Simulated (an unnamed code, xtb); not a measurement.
Final energies of C2H10OSi2 (drawn as C[SiH2]C[SiH2]O), multiplicity 1 in kcal/mol relative to the start "torsions set: C1-Si2-C3-Si4 = -60 deg, Si2-C3-Si4-O5 = -60 deg, H6-C1-Si2-C3 = -120 deg", each level at its own relaxed geometry (xtb for GFN2-xTB, else the unnamed code in def2-TZVP; the unnamed code runs restricted). A few starts can't show that the lowest structure is among them.

The structure taken as zero, at PBE0/def2-TZVP:

```xyz
15

C     -0.6740    -0.0296     2.0866
Si     0.8144    -0.2049     0.9682
C      0.6547     0.8485    -0.5749
Si    -0.5206     0.1733    -1.8575
O     -0.0044    -1.2789    -2.4451
H     -0.5780    -0.6757     2.9622
H     -1.5951    -0.2994     1.5650
H     -0.7745     1.0003     2.4383
H      0.9548    -1.6379     0.5607
H      2.0535     0.1497     1.7157
H      0.3263     1.8530    -0.2817
H      1.6403     0.9563    -1.0411
H     -1.8779     0.0513    -1.2487
H     -0.6069     1.0589    -3.0444
H      0.1874    -1.9648    -1.8032
```
Charge 0, spin multiplicity 1.

```
start                                                                                                                                                                 ends at PBE0 as  GFN2-xTB  PBE  PBE0
---------------------------------------------------------------------------------------  --------------------------------------------------------------------------------------------  --------  ---  ----
torsions set: C1-Si2-C3-Si4 = -60 deg, Si2-C3-Si4-O5 = -60 deg, H6-C1-Si2-C3 = -120 deg                                                                               same bonds (C1)       0.0  0.0   0.0
force-field geometry of the drawing                                                      same bonds (C1); against the zero: another conformation, C–Si–C–Si torsions 169° against 76°       0.6  0.6   [?]
```

Question: Estimate the withheld PBE0 energies.

Answer: 
- force-field geometry of the drawing, PBE0: 0.5
